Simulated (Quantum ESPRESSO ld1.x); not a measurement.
Am54+, 41 electrons, occupied as [Kr] 4d5. All-electron calculation, scalar-relativistic Kohn-Sham, LDA (Slater exchange, VWN5 correlation), spin-polarised, spherical densities, point nucleus; open shells are filled with parallel spins first. Program: ld1.x of Quantum ESPRESSO 7.5. Some entries of the table are withheld. Estimate them.

orbital  occ.  eigenvalue (hartree)  <r> (bohr)
1s up       1              -4720.30     0.01299
1s down     1              -4720.29     0.01299
2s up       1              -979.211     0.05452
2s down     1              -978.931     0.05452
2p up       3              -822.444     0.05130
2p down     3              -822.194     0.05129
3s up       1              -325.435      0.1396
3s down     1              -325.241      0.1395
3p up       3              -281.977      0.1440
3p down     3              -281.767      0.1439
3d up       5              -247.262      0.1307
3d down     5              -246.998      0.1307
4s up       1              -149.304         (1)
4s down     1              -148.657         (2)
4p up       3                   (3)      0.2971
4p down     3                   (4)      0.2973
4d up       5              -119.769      0.2953
4d down     0              -119.130      0.2956

Answer. 
(1) 4s up <r> (bohr): 0.2818
(2) 4s down <r> (bohr): 0.2819
(3) 4p up eigenvalue (hartree): -133.520
(4) 4p down eigenvalue (hartree): -132.885

The calculation behind this took 0.89 s (wall time) on one thread (processor not recorded).
